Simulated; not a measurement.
A structure relaxed at PBE-D4/def2-SVP, charge 0, singlet:

```xyz
32

Hf   -1.0358   -0.0758   -0.3704
C     1.3630   -0.1824    0.4553
C     2.1127    1.0811    0.7919
C     3.5483    0.8093    1.2678
C     1.3412   -0.8471   -0.8120
C     0.5561   -2.0314   -0.6931
C     0.0909   -2.1141    0.6545
C     0.5887   -0.9799    1.3591
H     2.1349    1.7449   -0.0987
H     1.5598    1.6405    1.5761
H     4.1327    0.2786    0.4888
H     3.5533    0.1727    2.1758
H     4.0780    1.7534    1.5089
H     1.8360   -0.4899   -1.7251
H     0.3363   -2.7460   -1.4969
H    -0.5497   -2.9033    1.0687
H     0.4030   -0.7431    2.4153
O    -1.6575    1.0927    1.0696
C    -1.7698    1.7286    2.2968
H    -1.7190    2.8379    2.1857
H    -0.9537    1.4286    3.0000
H    -2.7395    1.4880    2.7942
O    -2.5510   -1.2210   -0.8372
C    -3.2917   -2.3753   -1.0485
H    -3.6543   -2.4375   -2.1014
H    -4.1881   -2.4092   -0.3857
H    -2.6949   -3.2988   -0.8478
O    -0.7481    1.1029   -1.9047
C    -0.1519    1.7742   -2.9618
H    -0.1324    2.8754   -2.7850
H    -0.7019    1.5997   -3.9162
H     0.9045    1.4462   -3.1240
```

(1) Give its formula.

(2) Summarise the bond lengths by kind (pairs closer than 1.2 times the sum of covalent radii, bridged metal pairs left out).

## Answers

(1) C10H18HfO3.

(2) 7 × C–C 1.43 to 1.54 Å; 5 × C–Hf 2.54 Å; 3 × C–O 1.39 Å; 3 × Hf–O 1.96 Å; 18 × C–H 1.10 to 1.12 Å. The metal has 8 neighbours: C 2.54 Å, C 2.54 Å, C 2.54 Å, C 2.54 Å, C 2.54 Å, O 1.96 Å, O 1.96 Å, O 1.96 Å.

In the def2 sets Hf takes a core potential; there is no spin–orbit coupling. The relaxation made no stability test and no search for a lower SCF solution.

The PBE-D4/def2-SVP relaxation behind this (32 atoms in its input) took 3.3 min of wall time on 4 threads of Intel Xeon at 2.8 GHz. Command: `dft run in.yaml --threads 4 --pin off --events-out ev --progress --plain --max-ram 6963MiB`. The host was shared with other jobs. The program was a development build.
